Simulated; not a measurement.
The chromium ion Cr+, configuration [Ne] 3s2 3p5 3d5 4s1 (not the ground configuration).

Method: non-relativistic Kohn-Sham, PBE, spin-polarised, spherical densities, point nucleus; open shells are filled with parallel spins first; computed with a radial shooting solver on a logarithmic mesh with Libxc functionals.

Energy parts (hartree):
part                       energy
total                 -1042.50440
kinetic                1041.67567
electron-nucleus      -2467.24713
Hartree                 431.26362
exchange-correlation    -48.19656

Orbitals (lengths in bohr, moments of r in powers of bohr; r(90%) holds 90 % of the orbital's charge):
1s up: occ. 1; eigenvalue (hartree) -214.9672; <r^2> 0.005526; <r^4> 0.00007804; r(90%) 0.114
1s down: occ. 1; eigenvalue (hartree) -214.9514; <r^2> 0.005525; <r^4> 0.00007802; r(90%) 0.114
2s up: occ. 1; eigenvalue (hartree) -24.69334; <r^2> 0.1036; <r^4> 0.01879; r(90%) 0.459
2s down: occ. 1; eigenvalue (hartree) -24.60756; <r^2> 0.1031; <r^4> 0.01856; r(90%) 0.458
2p up: occ. 3; eigenvalue (hartree) -21.06463; <r^2> 0.08386; <r^4> 0.01437; r(90%) 0.428
2p down: occ. 3; eigenvalue (hartree) -20.99099; <r^2> 0.08336; <r^4> 0.01416; r(90%) 0.427
3s up: occ. 1; eigenvalue (hartree) -3.21646; <r^2> 0.9383; <r^4> 1.424; r(90%) 1.35
3s down: occ. 1; eigenvalue (hartree) -2.96287; <r^2> 0.9512; <r^4> 1.475; r(90%) 1.36
3p up: occ. 3; eigenvalue (hartree) -2.20200; <r^2> 1.070; <r^4> 2.000; r(90%) 1.47
3p down: occ. 2; eigenvalue (hartree) -1.95419; <r^2> 1.097; <r^4> 2.134; r(90%) 1.49
3d up: occ. 5; eigenvalue (hartree) -0.60701; <r^2> 1.902; <r^4> 9.077; r(90%) 2.08
4s up: occ. 1; eigenvalue (hartree) -0.44544; <r^2> 9.248; <r^4> 135.5; r(90%) 4.23
3d down: occ. 0; eigenvalue (hartree) -0.38626; <r^2> 2.283; <r^4> 14.18; r(90%) 2.31
4p up: occ. 0; eigenvalue (hartree) -0.27840; <r^2> 14.28; <r^4> 331.9; r(90%) 5.31

The highest occupied level is 4s up at -12.121 eV. Summed over all electrons, <r^2> = 26.77 bohr^2, which gives a Langevin (diamagnetic) susceptibility term of -21.2 x 10^-6 cm^3/mol. Spin moment in Bohr magnetons: 7. Virial ratio -V/T = 2.00080. The density falls to 0.001 e/bohr^3 at r = 3.96 bohr. The electron density at the nucleus is 9329 e/bohr^3. The spin density at the nucleus is 4.143 e/bohr^3 (1s -0.330, 2s -1.497, 3s 0.879, 4s 5.091), a Fermi contact field of 217 T.

The run behind this needed 0.19 s of wall time on one thread of Arm Neoverse N1. The host was shared with other jobs.
